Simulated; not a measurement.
Pb V, configuration [Kr] 4d10 4f14 5s2 5p5 5d10 6p1 (not the ground configuration).

All-electron calculation, scalar-relativistic Kohn-Sham, PBEsol, spin-polarised, spherical densities, finite nucleus; open shells are filled with parallel spins first (spin-orbit coupling, left out, can overturn this in heavy ions); Fermi nuclear charge, rms radius 5.5012 fm. Program: a radial shooting solver on a logarithmic mesh with Libxc functionals.

Energy parts (eV):
| part | energy |
|---|---|
| total | -567725.93 |
| kinetic | 641158.16 |
| electron-nucleus | -1413312.64 |
| Hartree | 214742.36 |
| exchange-correlation | -10313.80 |

Orbitals (lengths in bohr, moments of r in powers of bohr; <r^-3> diverges for s and p1/2):
\begin{tabular}{lrrrr}
orbital & occ. & eigenvalue (eV) & <r^-3> & <r^2> \\ \hline
1s up & 1 & -88096.51 & - & 0.0003576 \\
1s down & 1 & -88096.32 & - & 0.0003576 \\
2s up & 1 & -15801.15 & - & 0.005425 \\
2s down & 1 & -15801.05 & - & 0.005425 \\
2p up & 3 & -13569.05 & 29540 & 0.004619 \\
2p down & 3 & -13568.90 & 29540 & 0.004619 \\
3s up & 1 & -3831.976 & - & 0.03489 \\
3s down & 1 & -3831.852 & - & 0.03489 \\
3p up & 3 & -3191.570 & 6853 & 0.03613 \\
3p down & 3 & -3191.430 & 6852 & 0.03613 \\
3d up & 5 & -2536.330 & 832.5 & 0.02993 \\
3d down & 5 & -2536.194 & 832.5 & 0.02993 \\
4s up & 1 & -906.7270 & - & 0.1667 \\
4s down & 1 & -906.5100 & - & 0.1667 \\
4p up & 3 & -696.6968 & 1686 & 0.1910 \\
4p down & 3 & -696.4672 & 1686 & 0.1909 \\
4d up & 5 & -453.0910 & 181.2 & 0.2143 \\
4d down & 5 & -452.8247 & 181.2 & 0.2141 \\
5s up & 1 & -194.0853 & - & 0.8062 \\
5s down & 1 & -193.0135 & - & 0.8065 \\
4f up & 7 & -184.0397 & 36.77 & 0.2457 \\
4f down & 7 & -183.7053 & 36.83 & 0.2451 \\
5p up & 3 & -135.1150 & 322.5 & 1.048 \\
5p down & 2 & -134.0575 & 322.2 & 1.049 \\
5d up & 5 & -68.2706 & 23.91 & 1.721 \\
5d down & 5 & -67.2739 & 23.86 & 1.717 \\
6s up & 0 & -51.7779 & - & 4.315 \\
6s down & 0 & -50.5420 & - & 4.288 \\
6p up & 1 & -38.4952 & 50.83 & 6.147 \\
6p down & 0 & -37.1258 & 51.46 & 6.140 \\
6d up & 0 & -23.8960 & 3.644 & 11.38 \\
5f up & 0 & -20.8407 & 0.8341 & 8.190 \\
7p up & 0 & -18.4525 & 16.83 & 22.71 \\
\end{tabular}

The highest occupied level is 6p up at -38.495 eV. The configuration is held as typed, so some empty levels lie below it. Summed over all electrons, <r^2> = 37.87 bohr^2, which gives a Langevin (diamagnetic) susceptibility term of -30 x 10^-6 cm^3/mol. The spin density at the nucleus is -3.095 e/bohr^3 (1s -3.549, 2s 0.919, 3s 1.153, 4s 0.700, 5s -2.318).

Run time: the run behind this took 0.34 s on one thread (processor not recorded).
